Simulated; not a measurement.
Results of a calculation; reference values are marked as such.
Valence configurations of the hassium ion Hs3+ (all share [Rn]). Level of theory: scalar-relativistic Kohn-Sham, PBEsol, spin-polarised, spherical densities, finite nucleus; open shells are filled with parallel spins first (spin-orbit coupling, left out, can overturn this in heavy ions); Fermi nuclear charge, rms radius 5.97 fm (estimated from 0.836 A^(1/3) + 0.57 fm) (a radial shooting solver on a logarithmic mesh with Libxc functionals). Energies are relative to 5f14 6d4 7s1; eigenvalues in eV for spin up.

5f14 6d5: E (eV) -0.554; moment (Bohr magnetons) 5; e(5f) -72.689; e(6d) -33.954
5f14 6d4 7s1: E (eV) 0.000; moment (Bohr magnetons) 5; e(5f) -75.014; e(6d) -35.424; e(7s) -34.696
5f14 6d3 7s2: E (eV) 3.621; moment (Bohr magnetons) 3; e(5f) -77.422; e(6d) -36.543; e(7s) -35.224
5f14 6d3 7s1 7p1: E (eV) 13.346; moment (Bohr magnetons) 5; e(5f) -79.318; e(6d) -38.366; e(7p) -24.438; e(7s) -36.926
5f13.5 6d4.5 7s1: E (eV) 20.041; moment (Bohr magnetons) 6; e(5f) -78.371; e(6d) -36.336; e(7s) -35.145
5f14 6d2 7s1 7p2: E (eV) 27.868; moment (Bohr magnetons) 5; e(5f) -83.598; e(6d) -41.182; e(7p) -26.058; e(7s) -39.000
5f13.5 6d3.5 7s1 7p1: E (eV) 34.094; moment (Bohr magnetons) 6; e(5f) -82.716; e(6d) -39.327; e(7p) -24.664; e(7s) -37.391
5f13 6d5 7s1: E (eV) 41.087; moment (Bohr magnetons) 7; e(5f) -81.735; e(6d) -37.231; e(7s) -35.572
5f13 6d4 7s2: E (eV) 46.158; moment (Bohr magnetons) 5; e(5f) -84.249; e(6d) -38.474; e(7s) -36.172
5f13 6d4 7s1 7p1: E (eV) 55.841; moment (Bohr magnetons) 7; e(5f) -86.120; e(6d) -40.271; e(7p) -24.880; e(7s) -37.835

NIST lists [Rn] 5f14 6d4 7s1 as the ground configuration; this level of theory puts 5f14 6d5 lower, by 0.554 eV. The energies are those of spherical high-spin densities, not of single terms.

Timing: 10 timed runs behind this took 0.39 to 0.48 s of wall time each (median 0.41 s), on one thread (processor not recorded).
